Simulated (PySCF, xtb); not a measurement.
B(F)2(OH)(NH3) (BF2H4NO), SMILES N.FB(O)F (of its parts, which are bonded in the computed structure), neutral, multiplicity 1.

The structure is a stationary point at B3LYP-D3(BJ)/def2-SVP. One conformer was computed; it need not be the lowest.

Calculation: C-PCM-M06-2X/def2-SVP in PySCF.

The values are the electrostatic part of the solvation free energy, E(continuum) − E(gas) at the gas-phase geometry, in a cavity of scaled van der Waals radii (PySCF's table); cavitation and dispersion terms are not included. In vacuum the orbital gap is 11.25 eV. The dipole moment in vacuum is 4.62 D.

| solvent | ε | ΔG(elec) (kcal/mol) | dipole (D) | gap (eV) |
|---|---|---|---|---|
| water | 78.36 | -16.7 | 5.24 | 12.64 |
| toluene | 2.37 | -9.5 | 4.97 | 12.06 |
| benzene | 2.27 | -9.1 | 4.95 | 12.03 |

For comparison, GFN2-xTB/ALPB(water) (xtb, at the GFN2-xTB geometry, all terms of that model) gives -18.1 kcal/mol.
